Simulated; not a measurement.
Reactions of Cl2FHSZr, SMILES `[F][Zr]([SH])([Cl])[Cl]`.

Computed with an electronic-structure code on PBE0-D4/def2-TZVP structures; ΔE is electronic, products minus reactants. CCSD(T)/CBS adds triple-zeta CCSD(T) − MP2 to the extrapolated MP2 energy (def2 sets, frozen cores). This one scheme is used for every species. DFT in def2-TZVPP. def2 core potentials past Kr. For Br, Zr outer-core shells are correlated without core-valence functions, which leaves a few kJ/mol of doubt a bond. Scalar relativity is left out up to krypton. Each species was taken in one conformer, which may not be the lowest.

| reaction | CCSD(T)/CBS(def2) (eV) |
| --- | --- |
| `[F][Zr]([SH])([Cl])[Cl]` + H–F → `[F][Zr]([F])([Cl])[Cl]` + H₂S | -0.81 |
| `[F][Zr]([SH])([Cl])[Cl]` + HBr → `[F][Zr]([Cl])([Cl])[Br]` + H₂S | -0.72 |
| `[F][Zr]([SH])([Cl])[Cl]` + acetylene → `C#[C][Zr]([F])([Cl])[Cl]` + H₂S | 0.68 |
| `[F][Zr]([SH])([Cl])[Cl]` + H₂S → `[SH][Zr]([SH])([Cl])[Cl]` + H–F | ? |
| `[F][Zr]([SH])([Cl])[Cl]` + NH₃ → `[NH2][Zr]([F])([Cl])[Cl]` + H₂S | 0.22 |
| `[F][Zr]([SH])([Cl])[Cl]` + HCl → `[F][Zr]([Cl])([Cl])[Cl]` + H₂S | -0.69 |
| `[F][Zr]([SH])([Cl])[Cl]` + dimethylamine → `C[N](C)[Zr]([F])([SH])[Cl]` + HCl | ? |
| `[F][Zr]([SH])([Cl])[Cl]` + H₂O → `[OH][Zr]([F])([SH])[Cl]` + HCl | ? |
| `[F][Zr]([SH])([Cl])[Cl]` + HCl → `[SH][Zr]([Cl])([Cl])[Cl]` + H–F | 0.10 |

(1) Fill in the missing values. (An estimate is asked.)

Largest T1 diagnostic: 0.017, for `[SH][Zr]([SH])([Cl])[Cl]`.

## Answers

(1) The calculation gave: `[F][Zr]([SH])([Cl])[Cl]` + H₂S → `[SH][Zr]([SH])([Cl])[Cl]` + H–F: +0.75 eV; `[F][Zr]([SH])([Cl])[Cl]` + dimethylamine → `C[N](C)[Zr]([F])([SH])[Cl]` + HCl: +0.66 eV; `[F][Zr]([SH])([Cl])[Cl]` + H₂O → `[OH][Zr]([F])([SH])[Cl]` + HCl: +0.24 eV.

Wall times of runs on species here (2 to 14 atoms): PBE0-D4/def2-TZVPP single point (18 runs), 0.15 to 6.5 s each on 2 to 4 threads, plus one NVIDIA H100 GPU for one of the runs; PBE0-D4/def2-TZVP vibrational analysis (17 runs), 0.8 s to 2.6 min each on 2 to 4 threads, plus one NVIDIA H100 GPU for one of the runs. They ran on various AMD EPYC, Arm Neoverse and Intel Xeon processors (where recorded). Some hosts and some GPUs were shared with other jobs. The program was a development build.
